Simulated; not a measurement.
One start relaxed at several levels (unnamed code in 6-31G; correlated levels with the program's default frozen cores; the program runs restricted): [BHF]+, start shape: linear.

```xyz
3

B      0.0000     0.0000     0.0886
H      0.0000     0.0000     1.2637
F      0.0000     0.0000    -1.3523
```
Charge +1, spin multiplicity 1.

FCI started from a stationary point reached with frozen-core CCSD(T)/6-31G. Bonds are judged by distance (1.2 times the sum of covalent radii, 1.32 for bridging hydrogen, 1.5 where pieces are held stiffly; atoms across a flat four-ring of two O, N, S or halogen bridges, and doubly bridged s-block atoms, are not joined).

| level | first stationary point | lowering from it (kcal/mol) | final structure | point group | B–F bonds (Å) | B–H bonds (Å) | lowest mode (cm⁻¹) | rough cost (core-s, shared machine) |
|---|---|---|---|---|---|---|---|---|
| HF | minimum | 0.0 | same bonds, linear | C∞v | 1.248 | 1.162 | 790 | 2 |
| r2SCAN | minimum | 0.0 | same bonds, linear | C∞v | 1.257 | 1.177 | 730 | 5 |
| MP2 | minimum | 0.0 | same bonds, linear | C∞v | 1.265 | 1.174 | 725 | 3 |
| CCSD(T) | minimum | 0.0 | same bonds, linear | C∞v | 1.268 | 1.182 | 704 | 7 |
| FCI | minimum | 0.0 | same bonds, linear | C∞v | 1.269 | 1.182 | 704 | 2000 (from a pre-relaxed start) |

CCSD(T): The T1 diagnostic is 0.023, a warning sign for a single-reference method.
FCI: Full CI is exact only within this basis and frozen core, and gives the lowest state of the symmetry of its starting determinant.
